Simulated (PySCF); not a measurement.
C₄H₅ClSi, SMILES C#C[Si@@H](C=C)Cl. Atoms are numbered in the order given.

```xyz
11

C      1.7707     2.0531    -0.7265
C      1.0599     1.2278    -0.1833
Si    -0.0268    -0.0005     0.6315
Cl     0.6714    -1.9180     0.2035
C     -1.7661     0.1761    -0.0013
C     -2.1309     1.0823    -0.9181
H      2.4039     2.7787    -1.2045
H      0.0551     0.1586     2.1048
H     -2.5260    -0.5061     0.4022
H     -3.1645     1.1649    -1.2722
H     -1.4084     1.7804    -1.3548
```
Charge 0, spin multiplicity 1.

Coordinates come from a B3LYP-D3(BJ)/def2-SVP optimisation. The structure was generated by enumeration; whether it is a known compound was not checked. The values are those of a single conformer.

Method: PySCF with PBE/def2-TZVP.

Atomic charges (e):

```
atom  Mulliken  meta-Löwdin    IAO
----  --------  -----------  -----
C1       -0.15        -0.14  -0.17
C2       -0.15        -0.29  -0.33
Si3       0.42         0.78   0.94
Cl4      -0.23        -0.29  -0.31
C5       -0.20        -0.35  -0.44
C6       -0.23        -0.20  -0.26
H7        0.17         0.18   0.21
H8       -0.02        -0.08  -0.11
H9        0.12         0.13   0.16
H10       0.12         0.13   0.16
H11       0.14         0.13   0.16
```

Computed Mayer and Wiberg (Löwdin basis) orders of the bonds:
| bond | Mayer | Wiberg |
|---|---|---|
| C1–C2 | 2.64 | 2.98 |
| C2–Si3 | 1.04 | 1.15 |
| Si3–Cl4 | 1.16 | 1.76 |
| Si3–C5 | 1.00 | 1.12 |
| C5–C6 | 1.92 | 2.20 |
| C1–H7 | 0.98 | 0.92 |
| Si3–H8 | 0.91 | 0.88 |
| C5–H9 | 0.92 | 0.83 |
| C6–H10 | 0.94 | 0.89 |
| C6–H11 | 0.94 | 0.88 |
